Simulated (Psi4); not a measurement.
Psi4 was given this input:
```
memory 2 GB

molecule mol {
1 2
O     0.346953    1.420819   -0.881426
Ge    0.000000   -0.000000    0.000000
O    -1.093529    0.426164    1.240401
O    -0.682914   -1.187048   -1.020078
O     1.429491   -0.659935    0.661104
H    -0.196396    1.799940   -1.584162
H    -0.861238    0.816577    2.092701
H    -1.235814   -1.927352   -0.738920
H     2.293447   -0.689166    0.230381
}

set {
  basis def2-svp
  reference uks
}

energy('blyp')
print_variables()
```

Task: What is the computed nuclear repulsion energy (BLYP/def2-SVP in Psi4)?

Result: 451.9569 Eh

Task: Estimate the total energy that BLYP/def2-SVP returns for this input.

Result: -2379.5281 Eh

Task: What number of basis functions does BLYP/def2-SVP give?

Result: 108

Task: What <S^2> does BLYP/def2-SVP give?

Result: 0.752

These values belong to the state on which the SCF converged, which isn't shown to be the lowest.
